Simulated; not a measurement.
Program: an electronic-structure code. Geometries: PBE0-D4/def2-TZVP. ΔE: electronic, gas phase. CCSD(T)/CBS is the MP2 limit (def2-TZVPP, def2-QZVPP) plus CCSD(T) − MP2 in def2-TZVPP, frozen cores. This one scheme is used for every species. Functionals use def2-TZVPP. Elements past krypton have def2 core potentials. For Sn outer-core shells are correlated without core-valence functions, which leaves a few kJ/mol of doubt a bond. One conformer a species, not always the lowest.

Reaction (substitution at a C–C bond): `N=C(O)[CH2][SnH3]` + `NBF` → `FBN[CH2][SnH3]` + `N=CO`

`N=C(O)[CH2][SnH3]`:

```xyz
12

N    -0.087   -2.172    0.586
C     0.170   -1.189   -0.168
O    -0.244   -1.227   -1.453
C     0.855    0.087    0.145
Sn   -0.545    1.743    0.101
H     0.277   -2.027    1.522
H    -0.688   -2.078   -1.564
H     1.611    0.309   -0.610
H     1.324    0.048    1.126
H    -0.808    2.238   -1.507
H     0.139    3.027    0.996
H    -2.004    1.240    0.825
```

`NBF`:

Cartesian coordinates in Å:
```
N -0.660 -0.275 -0.137
B 0.590 0.247 0.170
F 1.426 0.570 -0.823
H -1.324 -0.533 0.570
H -0.973 -0.424 -1.082
H 0.942 0.415 1.302
```

`FBN[CH2][SnH3]`:

Cartesian coordinates in Å:
```
F 0.907 -0.852 -2.380
B -0.332 -0.426 -2.100
N -0.551 0.333 -0.955
C 0.441 0.721 0.023
Sn 0.172 -0.291 1.924
H -1.229 -0.706 -2.840
H -1.492 0.628 -0.755
H 0.427 1.801 0.191
H 1.430 0.463 -0.356
H 1.236 0.327 3.110
H -1.445 -0.037 2.424
H 0.435 -1.963 1.713
```

`N=CO`:

Cartesian coordinates in Å:
```
N 0.478 0.057 -0.919
C -0.236 0.167 0.111
O -0.064 -0.612 1.183
H 0.206 0.727 -1.629
H -1.054 0.872 0.279
H 0.669 -1.211 0.975
```

```csv
level,ΔE (kJ/mol)
BLYP,61.4
MP2/def2-QZVPP,77.9
```

Question: What does CCSD(T)/CBS give? (Best estimate.)

Answer: Computed: +73.4 kJ/mol. The listed levels differ from it by -12.0, 4.5 kJ/mol.

Largest T1 diagnostic among the species: 0.014.

Leaving LDA and LC-ωPBE aside and taking each functional with its dispersion term where it has one, the values, not all of them listed here, spread over 13.0 kJ/mol, from BLYP-D4 to B97M-V. LDA lies +3.8 kJ/mol from PBE without D4. At CCSD(T), def2-SVP lies −7.1 kJ/mol from the extrapolated value and def2-TZVPP −0.7 kJ/mol.

CCSD(T)/CBS has its own doubt, a few kJ/mol and more with outer-core shells, so smaller differences from it don't rank the levels.

Wall times of runs on species here (6 to 12 atoms): BLYP-D4/def2-TZVPP single point (4 runs), 0.4 to 2.9 s each on 2 to 4 threads; LC-wPBE/def2-TZVPP single point (3 runs), 0.9 to 3.8 s each on 2 to 4 threads; B97M-V/def2-TZVPP single point (4 runs), 1.1 to 13 s each on 2 to 4 threads; MP2/def2-QZVPP single point (2 runs), 30 to 55 s each on 4 threads; PBE0-D4/def2-TZVP vibrational analysis (4 runs), 11 s to 4 min each on 2 to 4 threads; CCSD(T)/def2-QZVPP single point (2 runs), 2.8 to 9.2 min each on 2 threads. They ran on various Arm Neoverse and Intel Xeon processors (where recorded). Some hosts were shared, so the times are rough. The program was a development build.
